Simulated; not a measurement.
A set of 12 reactions (group exchange), with CCSD(T)/CBS values in kJ/mol:

```csv
reaction,ΔE
`BC1BNC1` + `CC[SiH2]C` → `BCC[SiH2]C` + `B1CCN1`,35.1
`CC([SiH3])[TeH]` + `N[SiH3]` → `N[SiH2][TeH]` + `CC[SiH3]`,-93.7
`COC[SeH]` + `CC=N` → `CC(=N)[SeH]` + `COC`,-15.2
`C=CC(F)S` + `F[SiH3]` → `F[SiH2]C(F)S` + `C=C`,-5.0
`NC#C[TeH]` + `[SiH3][SiH3]` → `NC#C[SiH2][SiH3]` + H₂Te,-60.3
`BI` + `FC([SiH3])B[SiH3]` → `BC([SiH3])B[SiH3]` + `FI`,79.9
`C=CC(=C)[SiH3]` + `O[SiH](O)[SiH2]Cl` → `O[SiH](O)[SiH2][SiH3]` + `C=CC(=C)Cl`,129.2
`[AlH2][O][SiH2]Br` + `NC1=C(O)C1` → `O[SiH](Br)[O][AlH2]` + `NC1=CC1`,-205.2
`C[Se][GaH][F]` + `BCl` → `C[Se]BCl` + `[F][GaH2]`,26.7
`CO[SiH2]C[SiH3]` + `C#CCCCl` → `C#C[SiH2]C[SiH3]` + `COCCCl`,108.7
`ClB(Cl)B1CN1` + SiH₄ → `[SiH3]B1CN1` + `ClBCl`,1.7
`NB(N)F` + `O=C[CH2][GeH3]` → `NB(F)[CH2][GeH3]` + `NC=O`,29.8
```

Computed with an electronic-structure code on PBE0-D4/def2-TZVP structures; ΔE is electronic, products minus reactants. CCSD(T)/CBS is the MP2 limit (def2-TZVPP, def2-QZVPP) plus CCSD(T) − MP2 in def2-TZVPP, frozen cores. This one scheme is used for every species. DFT in def2-TZVPP. B3LYP here is the variant with VWN-RPA as its local correlation; programs differ in this. Elements past krypton have def2 core potentials. For Br, Ga, Ge, I, Se, Te outer-core shells are correlated without core-valence functions, which leaves a few kJ/mol of doubt a bond. Scalar relativity is left out up to krypton. Each species was taken in one conformer, which may not be the lowest.

**Question.** Give the mean, mean absolute and largest difference (level minus CCSD(T)/CBS, kJ/mol) for: PBE0-D4, B3LYP-D4, ωB97X-V, PBE, r2SCAN, PBE0, MP2/def2-TZVPP, SCS-MP2/def2-TZVPP, CCSD/def2-TZVPP, HF/def2-QZVPP, MP2/def2-QZVPP, SCS-MP2/def2-QZVPP, HF/CBS(def2), MP2/CBS(def2). (Estimate.)

**Answer.** The program gave:
| level | mean | mean absolute | largest |
| --- | --- | --- | --- |
| PBE0-D4 | -1.9 | 6.1 | -15.1 |
| B3LYP-D4 | -0.7 | 3.1 | 7.2 |
| ωB97X-V | -1.0 | 3.1 | 8.1 |
| PBE | -3.3 | 9.6 | -26.5 |
| r2SCAN | -2.4 | 6.1 | -14.0 |
| PBE0 | -1.8 | 6.6 | -17.0 |
| MP2/def2-TZVPP | 2.1 | 4.6 | 16.1 |
| SCS-MP2/def2-TZVPP | 2.4 | 3.2 | 11.0 |
| CCSD/def2-TZVPP | 1.5 | 2.4 | 14.1 |
| HF/def2-QZVPP | 3.7 | 9.7 | 22.9 |
| MP2/def2-QZVPP | 1.3 | 3.8 | 7.0 |
| SCS-MP2/def2-QZVPP | 1.6 | 2.5 | 8.3 |
| HF/CBS(def2) | 3.6 | 9.6 | 23.1 |
| MP2/CBS(def2) | 1.0 | 3.5 | 8.1 |

The largest T1 diagnostic in the set is 0.016, for `NC=O` (customary mark 0.02).

CCSD(T)/CBS is a level of theory with its own doubt, and the functionals carry their triple-zeta basis error, so these figures describe this set and don't rank the functionals.

Wall times of runs on species here (2 to 16 atoms): PBE0-D4/def2-TZVPP single point (48 runs), 0.25 to 6 s each on 2 to 4 threads, plus one NVIDIA H100 GPU for one of the runs; wB97X-V/def2-TZVPP single point (48 runs), 0.75 to 12 s each on 2 to 4 threads, plus one NVIDIA H100 GPU for one of the runs; MP2/def2-QZVPP single point (37 runs), 3.6 to 54 s each on 2 to 4 threads, plus one NVIDIA H100 GPU for 2 of the runs; CCSD(T)/def2-TZVPP single point (48 runs), 0.75 s to 15 min each on 2 to 4 threads, plus one NVIDIA H100 GPU for 2 of the runs. They ran on various AMD EPYC, Arm Neoverse and Intel Xeon processors (where recorded). Some hosts and some GPUs were shared with other jobs. The program was a development build.
